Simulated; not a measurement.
Excited configurations of neutral neptunium: one electron is placed in a higher orbital outside [Rn] 5f4 6d1 7s1. The ground configuration is [Rn] 5f4 6d1 7s2. Calculated with a radial shooting solver on a logarithmic mesh with Libxc functionals: scalar-relativistic Kohn-Sham, SCAN, spin-unpolarised, spherical densities, finite nucleus; meta-GGA in the generalised Kohn-Sham scheme; Fermi nuclear charge, rms radius 5.7436 fm. Excitation = E - E(ground); binding = E(ion) - E, where the ion is the core of charge +1; n* = 1/sqrt(2 binding) in atomic units, and the quantum defect is n - n*.

outer orbital,excitation (eV),binding (eV),quantum defect,<r> (bohr)
6f,6.145,0.860,2.023,17.83
7p,3.587,3.418,5.005,5.682
7d,5.618,1.388,3.869,11.92
7f,6.414,0.591,2.203,30.22

The Delta-SCF ionisation energy is 7.005 eV (NIST Atomic Spectra Database: 6.266 eV, measured). Self-interaction in the functional shifts the binding energies and quantum defects, so they are the method's values and not measured ones. Spin polarisation and multiplet splitting are left out, so open shells lie too high by an amount that depends on their filling. Spin-orbit splitting is averaged out at the scalar-relativistic level.

Beside tabulated values, note that spin-unpolarised runs miss the spin-polarisation part of the exchange energy of open shells, and scalar-relativistic runs lack spin-orbit coupling.

Run times: 6 timed runs behind this needed 0.16 to 0.21 s of wall time each (median 0.17 s), on one thread (processor not recorded).
